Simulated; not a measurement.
The numbers below are computed, except where a source is named.
Pa LXIV, configuration [Ar] 3d10. Code: a radial shooting solver on a logarithmic mesh with Libxc functionals. Model: scalar-relativistic Kohn-Sham, SCAN, spin-polarised, spherical densities, finite nucleus; meta-GGA in the generalised Kohn-Sham scheme; Fermi nuclear charge, rms radius 5.6995 fm.

Radial electron density D(r) = 4 pi r^2 rho(r):

r (bohr)   D(r) (e/bohr)
0.0006843          12.37
0.0007593          14.27
0.0008493          16.61
0.0009424          19.10
0.001054           22.14
0.00117            25.33
0.001308           29.21
0.001452           33.25
0.001624           38.10
0.001802           43.08
0.002015           48.97
0.002236           54.93
0.002501           61.84
0.002775           68.67
0.003104           76.40
0.003444           83.82
0.003852           91.91
0.004274           99.33
0.004781           107.0
0.005305           113.6
0.005934           119.8
0.006584           124.4
0.007364           128.0
0.008171           129.8
0.00914            130.0
0.01014            128.6
0.01134            125.7
0.01259            122.1
0.01408            117.9
0.01562            114.7
0.01747            112.8
0.01939            113.4
0.02169            117.3
0.02406            124.0
0.02691            134.3
0.02986            145.5
0.0334             157.5
0.03706            166.5
0.04146            171.7
0.046              171.0
0.05145            164.2
0.05709            153.7
0.06386            141.1
0.07085            131.4
0.07925            126.4
0.08794            128.0
0.09836            135.0
0.1091             142.7
0.1221             146.9
0.1355             142.6
0.1515             127.6
0.1681             105.3
0.188              77.12
0.2086             51.81
0.2334             29.72
0.259              15.59
0.2896             6.676
0.3214             2.599
0.3595            0.7822
0.3989            0.2123
0.4461           0.04162
0.495           0.007276

D(r) has 3 maxima, at r = 0.00871, 0.0431, 0.122 bohr, and minima at 0.0180, 0.0812 bohr, inside which lie 1.88, 11.10 electrons.

Timing: the calculation behind this took 0.12 s of wall time on one thread (processor not recorded).
